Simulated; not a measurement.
Basis-set extrapolation for C2H6AlNOSi (`C=N[SiH]1[CH2][Al]1[OH]`) (PBE0-D4/def2-TZVP geometry, frozen core). Multiplicity 1, RHF reference.

|  | def2-TZVPP | def2-QZVPP |
| --- | --- | --- |
| HF | -739.496819 | -739.522409 |
| MP2 correlation | -0.959401 | -1.028418 |
| CCSD(T) correlation | -1.043040 | not run |

Energies in hartree. Use E(X) = E(∞) + A·exp(−7.88·√X) for Hartree–Fock and E(X) = E(∞) + B·X^(−2.97) for correlation, with X = 3 and 4, and add CCSD(T) minus MP2 of the smaller set to the MP2 limit.

Task: What is the CCSD(T) energy at the basis-set limit?

Result: HF limit: -739.522409 + (-0.025590) × 0.13774 = -739.52593. MP2 limit: -1.028418 + (-0.069017) × 0.74074 = -1.07954. Higher-order term: -1.043040 − (-0.959401) = -0.08364. Total: -740.68911 hartree, 4.06 eV below CCSD(T)/def2-TZVPP.

Wall-clock times of runs on this molecule (12 atoms): PBE0-D4/def2-TZVPP single point, 4.3 s; CCSD(T)/def2-TZVPP single point, 4.7 min. They ran on 4 threads of Arm Neoverse V1. The hosts were shared, and the program was a development build.
